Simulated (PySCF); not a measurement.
Isomers of C7H9NOS, one GFN2-xTB conformer each. Single-point energies are computed at PBE0/pcSseg-1 (PySCF, gas phase, no added dispersion term), electronic only.

```
                    SMILES  GFN2-xTB relative energy (kJ/mol)
           C=NCc1cc(SC)co1                              119.4
      Cc1cc[n+]([O-])cc1CS                              117.8
         CN(C)C(=S)c1ccco1                                0.0
C#C[C@@H]1CNC(=O)[C@@H]1SC                              132.3
    C#C[C@@]1(S)CCNC(=O)C1                              113.9
        C[S@](=O)c1ccccc1N                               70.8
```

Conformers: `[CH2:1]=[N:2][CH2:3][c:4]1[cH:5][c:6]([S:7][CH3:8])[cH:9][o:10]1` with C1–N2–C3–C4 -3°, N2–C3–C4–C5 -80°, C5–C6–S7–C8 -5°; `[CH3:1][c:2]1[cH:3][cH:4][n+:5]([O-:6])[cH:7][c:8]1[CH2:9][SH:10]` with C7–C8–C9–S10 -101°, C8–C9–S10–H 60°; `[CH3:1][N:2]([CH3:3])[C:4](=[S:5])[c:6]1[cH:7][cH:8][cH:9][o:10]1` with C1–N2–C4–S5 171°, N2–C4–C6–C7 168°; `[CH:1]#[C:2][C@@H:3]1[CH2:4][NH:5][C:6](=[O:7])[C@@H:8]1[S:9][CH3:10]` with C6–C8–S9–C10 73°, C2–C3–C4–N5 -154°, C3–C4–N5–C6 20°, C4–N5–C6–O7 177°, N5–C6–C8–S9 98°; `[CH:1]#[C:2][C@@:3]1([SH:4])[CH2:5][CH2:6][NH:7][C:8](=[O:9])[CH2:10]1` with C2–C3–S4–H -58°, C2–C3–C5–C6 60°, C3–C5–C6–N7 50°, C5–C6–N7–C8 -26°, C6–N7–C8–O9 -171°; `[CH3:1][S@:2](=[O:3])[c:4]1[cH:5][cH:6][cH:7][cH:8][c:9]1[NH2:10]` with C1–S2–C4–C5 -99°.

What does PBE0/pcSseg-1 give for the same structures?

```tsv
SMILES	PBE0/pcSseg-1 E (Eh)	PBE0/pcSseg-1 (kJ/mol)	GFN2-xTB (kJ/mol)	point group
CN(C)C(=S)c1ccco1	-799.62872	0.0	0.0	C1
C[S@](=O)c1ccccc1N	-799.61987	23.2	70.8	C1
C#C[C@@]1(S)CCNC(=O)C1	-799.60933	50.9	113.9	C1
C#C[C@@H]1CNC(=O)[C@@H]1SC	-799.60312	67.2	132.3	C1
Cc1cc[n+]([O-])cc1CS	-799.60100	72.8	117.8	C1
C=NCc1cc(SC)co1	-799.59701	83.3	119.4	C1
```

Both levels put the same isomer lowest; measured from each level's own lowest isomer, the values differ by up to 65.1 kJ/mol (C#C[C@@H]1CNC(=O)[C@@H]1SC: 132.3 against 67.2). As drawn, the lowest has a C=S bond, which the highest lacks; the highest has a C=N bond, which the lowest lacks. Neighbours about 10 kJ/mol apart or less (C#C[C@@H]1CNC(=O)[C@@H]1SC and Cc1cc[n+]([O-])cc1CS) can change places with a better method, another conformer or zero-point energy.

Which frontier levels, dipoles and rotational constants go with these structures?

| SMILES | HOMO (eV, PBE0/pcSseg-1) | LUMO (eV) | dipole (D) | A, B, C (MHz) |
| --- | --- | --- | --- | --- |
| CN(C)C(=S)c1ccco1 | -5.79 | -1.54 | 4.47 | 1965, 931.4, 643.9 |
| C[S@](=O)c1ccccc1N | -6.13 | -0.62 | 2.44 | 2135, 924.3, 746.9 |
| C#C[C@@]1(S)CCNC(=O)C1 | -6.97 | -0.41 | 3.26 | 1686, 860.5, 827.1 |
| C#C[C@@H]1CNC(=O)[C@@H]1SC | -6.38 | 0.09 | 2.54 | 1566, 1115, 728.6 |
| Cc1cc[n+]([O-])cc1CS | -6.17 | -1.16 | 3.53 | 1896, 801.9, 612.9 |
| C=NCc1cc(SC)co1 | -5.94 | -0.18 | 1.79 | 2470, 612.8, 547.3 |

As an exercise, what shares would exp(−E/RT) give at 2000 K from these electronic energies alone (no entropy, no degeneracies)?

RT = 16.629 kJ/mol: CN(C)C(=S)c1ccco1 75.1 %, C[S@](=O)c1ccccc1N 18.6 %, C#C[C@@]1(S)CCNC(=O)C1 3.5 %, C#C[C@@H]1CNC(=O)[C@@H]1SC 1.3 %, Cc1cc[n+]([O-])cc1CS 0.9 %, C=NCc1cc(SC)co1 0.5 %.

Time and hardware: 6 timed runs behind this (PBE0/pcSseg-1 NMR shielding; inputs of 19 atoms) needed 45 to 79 s of wall time each (median 46 s), on one thread of various Arm Neoverse processors (where recorded). Some hosts were shared, so the times are rough.
